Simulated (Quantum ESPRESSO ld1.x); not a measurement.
Values are calculated unless marked as measured or tabulated.
Problem. The aim is the astatine ion At2+ in [Hg] 6p3. This ld1.x (Quantum ESPRESSO 7.5) run was made with `OMP_NUM_THREADS=1 ld1.x < ld1.in > ld1.out`. Can the result be used? Name any fault.

```
 &input
    zed=85.0,
    iswitch=0,
    rel=1,
    dft='PZ',
    config='[Hg] 6p3',
    prefix='ld1',
    max_out_wfc=37,
    file_charge='ld1.rho',
 /
```

Output (excerpt):

```
     Program LD1 v.7.5 starts

 %%%%%%%%%%%%%%%%%%%%%%%%%%%%%%%%%%%%%%%%%%%%%%%%%%%%%%%%%%%%%%%%%%%%%%%%%%%%%%
     Error in routine ld1_readin (1):
     wrong iswitch
 %%%%%%%%%%%%%%%%%%%%%%%%%%%%%%%%%%%%%%%%%%%%%%%%%%%%%%%%%%%%%%%%%%%%%%%%%%%%%%

     stopping ...
```

Solution. No (refused). The line at issue: iswitch=0. The program stops in ld1_readin with "wrong iswitch": iswitch takes 1 to 4. The sound input gives -22854.878 hartree.
